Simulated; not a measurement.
Values are calculated unless marked as measured or tabulated.
The palladium ion Pd3+, configuration [Ar] 3d10 4s2 4p4 4d9 (not the ground configuration). Code: a radial shooting solver on a logarithmic mesh with Libxc functionals. Model: Dirac Kohn-Sham, PBE, spin-unpolarised, spherical densities, finite nucleus; open shells are shared between the two j in proportion to 2j + 1; Fermi nuclear charge, rms radius 4.5318 fm.

Spin-orbit splittings of the eigenvalues, e(l+1/2) - e(l-1/2), with zeta = 2 splitting/(2l+1) and mean radii in bohr:

shell  occ.  splitting (eV)  zeta (eV)  <r> j=l-1/2  <r> j=l+1/2
2p        6           159.5      106.3       0.1171       0.1221
3p        6           27.81      18.54       0.3710       0.3818
3d       10           5.547      2.219       0.3553       0.3588
4p        4           4.689      3.126       0.9961        1.024
4d        9          0.6067     0.2427        1.270        1.282
5p        0          0.6053     0.4035        2.708        2.770

The calculation behind this took 0.16 s of wall time on one thread (processor not recorded).
